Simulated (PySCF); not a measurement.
These are TPSSh-D3(BJ)/def2-TZVP // BP86-D3(BJ)/def2-SVP in PySCF values and carry that method's errors. Isolated molecules, 0 K electronic values unless said otherwise. One relaxed conformer stands for a flexible species; it need not be the lowest. 

Reference species: [Hf(OH)3(OCH3)] (neutral, multiplicity 1).

```json
{
  "HOMO": "-6.95 eV",
  "HOMO–LUMO gap": "6.84 eV",
  "charge on the central atom (Mulliken)": "1.61 e",
  "coordination_number": "4"
}
```

Changed species: [Hf(OCH3)4] (4 of 4 OH replaced by OCH3; the reference has 1 of 4 OH replaced by OCH3).

Q: What does the change do to the HOMO, HOMO–LUMO gap, charge on the central atom (Mulliken) and coordination number?

A: the HOMO goes up by 0.26 eV, to -6.69 eV; the HOMO–LUMO gap drops by 0.16 eV, to 6.68 eV; the charge on the central atom (Mulliken) falls by 0.11 e, to 1.50 e; the coordination number hardly moves.
